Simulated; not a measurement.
`C=C(Cl)[SeH]` + `[F][AlH][F]` → `[F][Al]([F])[SeH]` + `C=CCl`  (formal exchange of groups at the Se–C bond)

Program: an electronic-structure code. Geometries: PBE0-D4/def2-TZVP. ΔE: electronic, gas phase. CCSD(T)/CBS adds triple-zeta CCSD(T) − MP2 to the extrapolated MP2 energy (def2 sets, frozen cores). This one scheme is used for every species. DFT in def2-TZVPP. For Se outer-core shells are correlated without core-valence functions, which leaves a few kJ/mol of doubt a bond. Scalar relativity is left out up to krypton. Each species was taken in one conformer, which may not be the lowest.

CCSD(T)/CBS gives -160.3 kJ/mol.

Q: Another level gave -177.0 kJ/mol. Which?
A. PBE-D4/def2-TZVPP
B. revPBE/def2-TZVPP
C. r2SCAN-D4/def2-TZVPP
D. HF/def2-TZVPP

A: D. HF/def2-TZVPP -177.0, PBE-D4 -152.2, r2SCAN-D4 -162.2, revPBE -157.0 kJ/mol.

Largest T1 diagnostic among the species: 0.013.

Leaving LDA and LC-ωPBE aside and taking each functional with its dispersion term where it has one, the values, not all of them listed here, spread over 19.5 kJ/mol, from r2SCAN0-D4 to BLYP-D4. LDA lies +5.8 kJ/mol from PBE without D4. From r2SCAN to r2SCAN0 (25 % exact exchange), in def2-TZVPP and without D4, ΔE moves by −4.8 kJ/mol. In def2-TZVPP, CCSD(T) changes the Hartree–Fock value by +20.0 kJ/mol (the triples alone add +4.0 kJ/mol) and MP2 changes it by +24.0 kJ/mol.

CCSD(T)/CBS has its own doubt, a few kJ/mol and more with outer-core shells, so smaller differences from it don't rank the levels.

Wall-clock times of runs on species here (4 to 7 atoms): BLYP-D4/def2-TZVPP single point (4 runs), 0.45 to 3 s each; LC-wPBE/def2-TZVPP single point (3 runs), 0.55 to 4.8 s each; r2SCAN-D4/def2-TZVPP single point (4 runs), 0.9 to 8.5 s each; PBE0-D4/def2-TZVP vibrational analysis (4 runs), 15 s to 2.5 min each. They ran on 2 to 4 threads of Arm Neoverse V1 or Intel Xeon Platinum 8488C (where recorded). Some hosts were shared with other jobs. The program was a development build.
